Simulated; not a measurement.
Ligand exchange: C2H9ClSi2 + CH3F → C2H9FSi2 + CH3Cl

Species: C2H9ClSi2 `C[SiH2][SiH](C)Cl`, singlet; CH3F (fluoromethane) `CF`, singlet; C2H9FSi2 `C[SiH2][SiH](C)F`, singlet; CH3Cl (chloromethane) `CCl`, singlet. The partners trade Cl for F: Si–Cl and C–F bonds give way to Si–F and C–Cl.

Shapes, held fixed at every level: PBE0-D4/def2-TZVP. Flexible molecules stand in one conformer, not always the lowest. Programs: an electronic-structure code. Electronic energies: no zero-point or thermal term.

Question: Estimate ΔE of this reaction.

Answer: The highest level, CCSD(T)/CBS estimate, gives ΔE = -56.7 kJ/mol; the levels span -57.4 to -47.6. The column of differences is taken from that level and isn't an error. No measured value is set beside it here. The CBS estimate extrapolates MP2 from def2-TZVPP and def2-QZVPP and adds CCSD(T) − MP2 in the triple-zeta set, cores frozen.

```tsv
level	kind	ΔE (kJ/mol)	less CCSD(T)/CBS estimate
HF/def2-TZVPP	Hartree–Fock	-55.2	+1.5
PBE-D4/def2-TZVPP	GGA	-47.6	+9.1
r2SCAN-D4/def2-TZVPP	meta-GGA	-52.2	+4.5
wB97X-V/def2-TZVPP	range-separated hybrid	-51.8	+4.9
B2PLYP/def2-TZVPP	double hybrid	-57.4	-0.7
MP2/def2-TZVPP	perturbation theory	-56.2	+0.5
CCSD(T)/def2-TZVPP	coupled cluster or CI	-55.1	+1.6
CCSD(T)/CBS estimate	coupled cluster or CI	-56.7	0.0
```

Time and hardware: 23 of the runs behind this (inputs of 5 to 14 atoms) took 0.7 s to 4.3 min of wall time each (median 2.2 s), on 2 to 4 threads of AMD EPYC 7R13 or AMD EPYC 9R45 (where recorded), plus one NVIDIA H100 GPU for 5 of the runs. Some hosts and some GPUs were shared, and the program was a development build.
